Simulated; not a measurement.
`CO[SiH]1[CH2][Al]1[F]` + H₂ → `[F][Al]1[CH2][SiH2]1` + CH₃OH at 400 K and 1 bar (hydrogenolysis of the Si–O bond).

Computed with an electronic-structure code on PBE0-D4/def2-TZVP structures; ΔE is electronic, products minus reactants. CCSD(T)/CBS adds triple-zeta CCSD(T) − MP2 to the extrapolated MP2 energy (def2 sets, frozen cores). This one scheme is used for every species. Each species was taken in one conformer, which may not be the lowest.

```csv
species,CCSD(T)/CBS energy (Eh),H − E (kJ/mol),S (J/(mol·K))
`CO[SiH]1[CH2][Al]1[F]`,-785.83681,248.2,437.1
H₂,-1.17544,38.0,139.0
`[F][Al]1[CH2][SiH2]1`,-671.36747,144.3,353.6
CH₃OH,-115.61712,151.2,252.6
```

H − E and S are ideal-gas, rigid-rotor, harmonic terms from PBE0-D4/def2-TZVP, for one conformer and one mirror image of each species. For small species the MP2-based limit differs from directly extrapolated CCSD(T) by up to some mEh (0.8 for H₂); such offsets cancel only in part. 1 Eh = 2625.50 kJ/mol, R = 8.31446 J/(mol·K).

**Question.** By hand: ΔE, ΔH, ΔS and ΔG.

**Answer.** ΔE = (-671.36747) + (-115.61712) − (-785.83681) − (-1.17544) = 0.02766 Eh = 72.6 kJ/mol. Δ(H − E) = 144.3 + 151.2 − 248.2 − 38.0 = 9.3, so ΔH = 81.9 kJ/mol. ΔS = 353.6 + 252.6 − 437.1 − 139.0 = 30.1 J/(mol·K). ΔG = 81.9 − 400 × (30.1)/1000 = 69.9 kJ/mol.

**Question.** By hand: the equilibrium constant, and the temperature at which ΔG would vanish if ΔH and ΔS stayed fixed.

**Answer.** log₁₀ K = −ΔG/(RT ln 10) = -9.1. ΔG = 0 at ΔH/ΔS = 2721 K, far beyond where these terms or the molecules hold.

ΔH outweighs TΔS. A doubt of 5 kJ/mol in ΔE shifts log₁₀ K by 0.7 here. Other conformers and mirror images would add mixing entropy, several J/(mol·K) or more a flexible species. Modes under 60 cm⁻¹, often nearly free rotors, make the harmonic entropy too high. These are equilibria of isolated gas molecules and say nothing of rates. Largest T1 diagnostic: 0.014 (customary marks: 0.02 for closed shells, 0.045 for open ones).

Wall-clock times of runs on species here (2 to 12 atoms): PBE0-D4/def2-TZVP relaxation (4 runs), 0.15 to 53 s each; PBE0-D4/def2-TZVP vibrational analysis (4 runs), 0.15 s to 4.7 min each. They ran on 2 to 4 threads of Arm Neoverse V1 or Intel Xeon 6975P-C (where recorded). Some hosts were shared with other jobs. The program was a development build.
